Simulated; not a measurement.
Calculated with an electronic-structure code (gas phase, PBE0-D4/def2-TZVP geometries, no zero-point term in ΔE). CBS: MP2 limit from def2 TZ/QZ plus the TZ coupled-cluster correction, frozen cores. DFT in def2-TZVPP. B3LYP here is the variant with VWN-RPA as its local correlation; programs differ in this. For Ga outer-core shells are correlated without core-valence functions, which leaves a few kJ/mol of doubt a bond. Scalar relativity is left out up to krypton. One conformer a species, not always the lowest. Close contacts that the SMILES don't draw, and that count in the energies: O···Ga 2.33 Å in `C[B]([GaH2])CO`.

Reaction (redistribution): `C[B]([GaH2])CO` + `CN([SiH3])[SiH2]F` → `F[SiH2][N]([SiH3])[GaH2]` + `CB(C)CO`

Question: Is it downhill or uphill in electronic energy at CCSD(T)/CBS, and by how much? (Best estimate.)

Answer: the program gave: Downhill: ΔE = -152.5 kJ/mol.

Question: What do these levels give: r2SCAN-D4, B2PLYP, r2SCAN, PBE0, B3LYP, SCS-MP2/def2-TZVPP, CCSD/def2-TZVPP, MP2/def2-QZVPP, SCS-MP2/def2-QZVPP, HF/CBS(def2), MP2/CBS(def2), CCSD/CBS(def2)? (Best estimate.)

Answer: The calculation gave: r2SCAN-D4 -150.6, B2PLYP -152.4, r2SCAN -150.5, PBE0 -143.8, B3LYP -147.2, SCS-MP2/def2-TZVPP -156.1, CCSD/def2-TZVPP -151.6, MP2/def2-QZVPP -160.7, SCS-MP2/def2-QZVPP -157.8, HF/CBS(def2) -160.7, MP2/CBS(def2) -160.6, CCSD/CBS(def2) -153.0 kJ/mol.

Largest T1 diagnostic among the species: 0.013.

From PBE to PBE0 (25 % exact exchange), in def2-TZVPP and without D4, ΔE moves by −4.8 kJ/mol.

Wall times of runs on species here (12 to 14 atoms): PBE0-D4/def2-TZVPP single point (4 runs), 2.5 to 13 s each on 2 to 4 threads, plus one NVIDIA H100 GPU for 2 of the runs; PBE0-D4/def2-TZVP vibrational analysis, 89 s on one NVIDIA H100 GPU, with 2 threads. They ran on various AMD EPYC, Arm Neoverse and Intel Xeon processors. The hosts and some GPUs were shared, so the times are rough. The program was a development build.
